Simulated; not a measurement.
Breaking the Al1–F3 bond in AlF2H (SMILES [F][AlH][F]) (multiplicity 1 held, fragments rigid). Energies count from the point at 1.644 Å.
Geometry at that point (charge 0, multiplicity 1):
```xyz
4

Al    -0.2974    -0.2000    -0.2345
H     -1.3759    -0.9255    -1.0852
F     -0.2200     1.4416    -0.1846
F      0.8024    -1.0499     0.6440
```

R- and RO- levels are restricted; in cc, def2 and unpolarised 6-31G sets they are followed outwards from rest. U- levels take the lowest unrestricted solution at each point, which mixes spins at long bonds. Active spaces are followed from a long bond inwards. Levels need not reach the same state.

Cores are frozen in the correlated methods.

Programs: an electronic-structure code with Gaussian orbitals. Each number belongs to the level named beside it.

```csv
level,energy at R = 5.262 Å (eV)
U-MP2/cc-pV(D+d)Z,…
R-CCSD(T)/cc-pV(D+d)Z,-0.749
U-CCSD(T)/cc-pV(D+d)Z,6.358
R-CCSDT/cc-pV(D+d)Z,6.406
R-CCSDT(Q)/cc-pV(D+d)Z,6.191
"CASSCF(6,4)/cc-pV(D+d)Z",…
"SC-NEVPT2 on CASSCF(6,4)/cc-pV(D+d)Z",6.448
"FIC-MRCISD on CASSCF(6,4)/cc-pV(D+d)Z",6.238
"FIC-MRCISD+Q on CASSCF(6,4)/cc-pV(D+d)Z",6.345
```

The R-CCSD(T) value of -0.749 eV is a failure of the method, not the bond's true energy: on a closed-shell reference the perturbative triples break down at long bonds and the curve turns over.

**Question.** Fill in the missing entries.

**Answer.** 
- U-MP2/cc-pV(D+d)Z, energy at R = 5.262 Å (eV): 6.658
- CASSCF(6,4)/cc-pV(D+d)Z, energy at R = 5.262 Å (eV): 5.502

Doubts at one or more of the structures used: a spin-contaminated determinant (U-MP2/cc-pV(D+d)Z, U-CCSD(T)/cc-pV(D+d)Z); other coupled-cluster roots lie near (R-CCSD(T)/cc-pV(D+d)Z, R-CCSDT/cc-pV(D+d)Z, R-CCSDT(Q)/cc-pV(D+d)Z); T1 above 0.05 (R-CCSD(T)/cc-pV(D+d)Z, R-CCSDT/cc-pV(D+d)Z, R-CCSDT(Q)/cc-pV(D+d)Z); a restricted determinant that unrestricted orbitals would lower (R-CCSD(T)/cc-pV(D+d)Z, R-CCSDT/cc-pV(D+d)Z, R-CCSDT(Q)/cc-pV(D+d)Z); active orbitals that take no part (CASSCF(6,4)/cc-pV(D+d)Z, SC-NEVPT2 on CASSCF(6,4)/cc-pV(D+d)Z, FIC-MRCISD on CASSCF(6,4)/cc-pV(D+d)Z, FIC-MRCISD+Q on CASSCF(6,4)/cc-pV(D+d)Z).
